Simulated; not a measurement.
The numbers below are computed, except where a source is named.
Sn4+, 46 electrons, occupied as [Ar] 3d10 4s1 4p6 4d10 5p1 (not the ground configuration).

Level of theory: scalar-relativistic Kohn-Sham, r2SCAN, spin-polarised, spherical densities, finite nucleus; open shells are filled with parallel spins first (spin-orbit coupling, left out, can overturn this in heavy ions); meta-GGA in the generalised Kohn-Sham scheme; Fermi nuclear charge, rms radius 4.6519 fm (a radial shooting solver on a logarithmic mesh with Libxc functionals).

Energy parts (eV):
part                       energy
total                 -167869.981
kinetic                175266.842
electron-nucleus      -403520.193
Hartree                 64830.338
exchange-correlation    -4446.968

Orbitals (lengths in bohr, moments of r in powers of bohr):
orbital  occ.  eigenvalue (eV)      <r^4>
1s up       1        -29124.54  3.412e-06
1s down     1        -29124.12  3.412e-06
2s up       1        -4459.429  0.0005927
2s down     1        -4459.180  0.0005927
2p up       3        -4006.069  0.0004271
2p down     3        -4005.751  0.0004271
3s up       1        -911.3672    0.02621
3s down     1        -910.9939    0.02617
3p up       3        -762.1291    0.02781
3p down     3        -761.7037    0.02775
3d up       5        -532.8297    0.02543
3d down     5        -532.3551    0.02534
4s up       1        -190.5583     0.8177
4s down     0        -188.3836     0.8306
4p up       3        -144.6592      1.145
4p down     3        -142.7667      1.163
4d up       5         -77.1110      2.642
4d down     5         -75.5989      2.635
5p up       1         -39.3630      47.30
5p down     0         -36.9285      48.41

The highest occupied level is 5p up at -39.363 eV. The configuration is held as typed, so some empty levels lie below it. The density falls to 0.001 e/bohr^3 at r = 3.42 bohr. The spin density at the nucleus is 390.4 e/bohr^3 (1s 2.5, 2s 1.3, 3s 1.6, 4s 385.1). Spin moment in Bohr magnetons: 2.

The calculation behind this needed 0.18 s on one thread (processor not recorded).
